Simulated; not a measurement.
`N[SiH](N)N[SiH3]` + `OC(O)[SiH3]` → `OC([SiH3])O[SiH3]` + `N[SiH](N)N`  (ligand exchange at the Si–N bond)

Calculated with an electronic-structure code (gas phase, PBE0-D4/def2-TZVP geometries, no zero-point term in ΔE). CCSD(T)/CBS adds triple-zeta CCSD(T) − MP2 to the extrapolated MP2 energy (def2 sets, frozen cores). Functionals use def2-TZVPP. One conformer a species, not always the lowest.

(1) Is it downhill or uphill in electronic energy at CCSD(T)/CBS, and by how much? (An estimate is asked.)

(2) What do these levels give: ωB97X-V, PBE0, HF/def2-QZVPP, SCS-MP2/def2-QZVPP, HF/CBS(def2), MP2/CBS(def2)? (An estimate is asked.)

Largest T1 diagnostic among the species: 0.013.

Answers

(1) The program gave: Downhill: ΔE = -28.3 kJ/mol.

(2) Computed: ωB97X-V -28.1, PBE0 -25.0, HF/def2-QZVPP -35.6, SCS-MP2/def2-QZVPP -30.4, HF/CBS(def2) -35.7, MP2/CBS(def2) -28.8 kJ/mol.

In def2-TZVPP, CCSD(T) changes the Hartree–Fock value by +6.9 kJ/mol (the triples alone add +0.7 kJ/mol) and MP2 changes it by +6.4 kJ/mol.

Wall times of runs on species here (10 to 14 atoms): PBE0-D4/def2-TZVPP single point (4 runs), 2.2 to 4.7 s each; CCSD(T)/def2-TZVPP single point (4 runs), 83 s to 17 min each. They ran on 2 to 4 threads of Arm Neoverse V1. The hosts were shared with other jobs. The program was a development build.
